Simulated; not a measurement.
Pd3.5+, 42.5 electrons, occupied as [Kr] 4d(up 5, down 1.5) (fractional occupations, a model configuration). All-electron calculation, scalar-relativistic Kohn-Sham, PBE, spin-polarised, spherical densities, finite nucleus; Fermi nuclear charge, rms radius 4.5318 fm. Program: a radial shooting solver on a logarithmic mesh with Libxc functionals.

X-ray form factor f0, the Fourier transform of the density (f0(0) = 42.5):

sin(theta)/lambda (1/angstrom)  f0 (electrons)
0.05                                    42.055
0.1                                     40.787
0.15                                    38.873
0.2                                     36.551
0.25                                    34.057
0.3                                     31.587
0.4                                     27.189
0.5                                     23.779
0.6                                     21.240
0.8                                     17.671
1                                       14.853
1.25                                    11.746
1.5                                      9.274
2                                        6.443

Time and hardware: the calculation behind this needed 0.27 s on one thread (processor not recorded).
